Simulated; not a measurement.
Cm IV, configuration [Xe] 4f14 5d10 5f7 6s1 6p6 7s1 (not the ground configuration).

Method: Dirac Kohn-Sham, LDA (Slater exchange, Perdew-Wang correlation), spin-unpolarised, spherical densities, point nucleus; open shells are shared between the two j in proportion to 2j + 1; computed with a radial shooting solver on a logarithmic mesh with Libxc functionals.

Energy parts (Ry):
total: -62694.6282
kinetic: 78928.0204
electron-nucleus: -163627.5117
Hartree: 23008.6580
exchange-correlation: -1003.7949

Orbitals (lengths in bohr, moments of r in powers of bohr; r(max) is where P^2 peaks; r(90%) holds 90 % of the orbital's charge):
| orbital | occ. | eigenvalue (Ry) | r(max) | <r^4> | r(90%) |
|---|---|---|---|---|---|
| 1s1/2 | 2 | -9450.467 | 0.007491 | 1.552e-07 | 0.0238 |
| 2s1/2 | 2 | -1796.084 | 0.04541 | 0.00002061 | 0.0839 |
| 2p1/2 | 2 | -1734.086 | 0.03201 | 0.00001164 | 0.0724 |
| 2p3/2 | 4 | -1385.720 | 0.04149 | 0.00002370 | 0.0868 |
| 3s1/2 | 2 | -461.3511 | 0.1285 | 0.0007326 | 0.204 |
| 3p1/2 | 2 | -433.2281 | 0.1187 | 0.0006168 | 0.196 |
| 3p3/2 | 4 | -352.0588 | 0.1374 | 0.001034 | 0.223 |
| 3d3/2 | 4 | -308.3729 | 0.1052 | 0.0006465 | 0.199 |
| 3d5/2 | 6 | -292.3219 | 0.1101 | 0.0007473 | 0.206 |
| 4s1/2 | 2 | -122.2314 | 0.2854 | 0.01456 | 0.428 |
| 4p1/2 | 2 | -109.4270 | 0.2809 | 0.01467 | 0.430 |
| 4p3/2 | 4 | -87.79054 | 0.3169 | 0.02335 | 0.482 |
| 4d3/2 | 4 | -67.66888 | 0.3039 | 0.02385 | 0.487 |
| 4d5/2 | 6 | -63.75308 | 0.3140 | 0.02702 | 0.502 |
| 4f5/2 | 6 | -37.22971 | 0.2640 | 0.02670 | 0.502 |
| 4f7/2 | 8 | -36.17219 | 0.2684 | 0.02834 | 0.509 |
| 5s1/2 | 2 | -29.60192 | 0.5856 | 0.2474 | 0.865 |
| 5p1/2 | 2 | -24.46352 | 0.5999 | 0.2912 | 0.902 |
| 5p3/2 | 4 | -19.03722 | 0.6731 | 0.4686 | 1.02 |
| 5d3/2 | 4 | -11.55259 | 0.7189 | 0.7486 | 1.15 |
| 5d5/2 | 6 | -10.74261 | 0.7424 | 0.8603 | 1.19 |
| 6s1/2 | 1 | -6.26406 | 1.227 | 5.509 | 1.88 |
| 6p1/2 | 2 | -4.70619 | 1.327 | 8.405 | 2.10 |
| 6p3/2 | 4 | -3.75816 | 1.517 | 14.66 | 2.41 |
| 5f5/2 | 3 | -2.71882 | 0.9064 | 4.895 | 1.82 |
| 5f7/2 | 4 | -2.60927 | 0.9237 | 5.434 | 1.87 |
| 6d3/2 | 0 | -1.98041 | 1.939 | 50.53 | 3.30 |
| 6d5/2 | 0 | -1.89622 | 2.017 | 58.32 | 3.43 |
| 7s1/2 | 1 | -1.87807 | 2.774 | 135.2 | 4.19 |
| 7p1/2 | 0 | -1.48499 | 3.159 | 229.2 | 4.79 |
| 7p3/2 | 0 | -1.30697 | 3.556 | 347.6 | 5.31 |

The highest occupied level is 7s1/2 at -25.552 eV. The configuration is held as typed, so some empty levels lie below it. Summed over all electrons, <r^2> = 56.63 bohr^2, which gives a Langevin (diamagnetic) susceptibility term of -44.8 x 10^-6 cm^3/mol. The density falls to 0.001 e/bohr^3 at r = 4.06 bohr.

Run time: the run behind this took 0.32 s on one thread (processor not recorded).
